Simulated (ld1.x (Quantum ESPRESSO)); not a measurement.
Scattering properties, TM potential for Au

| Item | Value |
| --- | --- |
| Element | Au |
| Generator | ld1.x (Quantum ESPRESSO) 7.5 |
| Type | norm-conserving Troullier–Martins (Kleinman–Bylander form) |
| Functional | PBEsol |
| Relativity | scalar-relativistic |
| Frozen core | [Xe] 4f14 |
| Valence charge | 11 |
| Reference configuration | 5d9 6s2 6p0 |
| Partial waves | 6s (bound): rc 2.25 bohr; 6p (bound, empty): rc 1.25 bohr; 5d (bound): rc 1.55 bohr |
| Local potential | all-electron potential smoothed inside 2.15 bohr (lloc = -1) |
| Core correction | Bessel-smoothed model core inside 0.60 bohr |

The phase is arctan(r·u′/u) with u = r·R(r), unwrapped; energies in Ry, scanned from -3 to 5 Ry. A pole is an energy at which the radial function vanishes at the test radius. The pseudo phase is shifted by a multiple of π to meet the all-electron one at the reference energy, and phase errors are pseudo minus all-electron; the curves can meet again beyond the range given. Levels narrower than the energy grid can be missing from the lists of poles. Where the grid stepped over a known ghost or core level, its pole and its step of π were put in at the level’s energy.

```json
{"channel": "s", "radius (bohr)": "2.46", "reference energy (Ry)": "-0.49", "poles, all-electron": "1.99", "poles, pseudo": "-0.59, 2.08", "unbroken range about the reference energy with phases within 0.05 rad": "above -0.6", "phase error 1 Ry above the reference energy (rad)": "+0.013"}
{"channel": "p", "radius (bohr)": "2.46", "reference energy (Ry)": "-0.08", "poles, all-electron": "3.93", "poles, pseudo": "-1.79, 2.18", "unbroken range about the reference energy with phases within 0.05 rad": "-1.8 to 0.8", "phase error 1 Ry above the reference energy (rad)": "-0.062"}
{"channel": "d", "radius (bohr)": "2.46", "reference energy (Ry)": "-0.66", "poles, all-electron": "-0.23", "poles, pseudo": "-0.23", "unbroken range about the reference energy with phases within 0.05 rad": "below 2.3", "phase error 1 Ry above the reference energy (rad)": "+0.002"}
```

Note: ghost states, extra bound levels that the all-electron valence spectrum of the same l lacks: p at -24.4 eV, s at -8.1 eV. A true bound ghost makes a file unfit for plane-wave use. The 6p radius (1.25 bohr) lies inside the outermost node of the all-electron wave (1.31 bohr), which a nodeless pseudo-wave cannot match soundly.

Phases in the d channel:

| E (Ry) | all-electron | pseudo |
| --- | --- | --- |
| -3.00 | 1.323 | 1.323 |
| -2.52 | 1.292 | 1.292 |
| -2.04 | 1.242 | 1.243 |
| -1.56 | 1.140 | 1.141 |
| -1.08 | 0.728 | 0.730 |
| -0.60 | -1.237 | -1.237 |
| -0.12 | -1.613 | -1.612 |
| 0.36 | -1.730 | -1.728 |
| 0.84 | -1.812 | -1.808 |
| 1.32 | -1.901 | -1.892 |
| 1.80 | -2.027 | -2.008 |
| 2.28 | -2.257 | -2.211 |
| 2.76 | -2.777 | -2.648 |
| 3.24 | -3.635 | -3.459 |
| 3.72 | -4.154 | -4.060 |
| 4.20 | -4.380 | -4.328 |
| 4.68 | -4.497 | -4.462 |

Timing: the calculation behind this needed 2.3 s (wall time) on one thread (processor not recorded).
